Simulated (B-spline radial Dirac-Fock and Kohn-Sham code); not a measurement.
Form factor and incoherent scattering function of At⁶⁷⁺

System: At⁶⁷⁺, configuration 1s2 2s2 2p6 3s2 3p6.

The computed values come from an atomic code on a B-spline grid: relativistic Hartree-Fock (Dirac-Fock) wave functions, averaged over the configuration. f₀ is the Fourier transform of the spherical electron density, S the Waller-Hartree incoherent function, and s = sin θ/λ.

| s (Å⁻¹) | f₀ | S |
| --- | --- | --- |
| 0 | 18.000 | 0.000 |
| 0.04 | 17.997 | 0.003 |
| 0.05 | 17.995 | 0.005 |
| 0.07 | 17.991 | 0.010 |
| 0.08 | 17.988 | 0.014 |
| 0.1 | 17.981 | 0.021 |
| 0.12 | 17.973 | 0.031 |
| 0.15 | 17.957 | 0.048 |
| 0.18 | 17.939 | 0.068 |
| 0.22 | 17.909 | 0.102 |
| 0.27 | 17.863 | 0.153 |
| 0.34 | 17.783 | 0.242 |
| 0.41 | 17.686 | 0.349 |
| 0.51 | 17.518 | 0.533 |
| 0.62 | 17.294 | 0.774 |
| 0.76 | 16.956 | 1.134 |
| 0.94 | 16.442 | 1.667 |
| 1.15 | 15.749 | 2.362 |
| 1.41 | 14.789 | 3.284 |
| 1.73 | 13.523 | 4.436 |
| 2.13 | 11.934 | 5.803 |
| 2.61 | 10.193 | 7.257 |

f₀ starts at the number of electrons, 18. The sum of ⟨r²⟩ over the electrons is 0.2572 bohr².
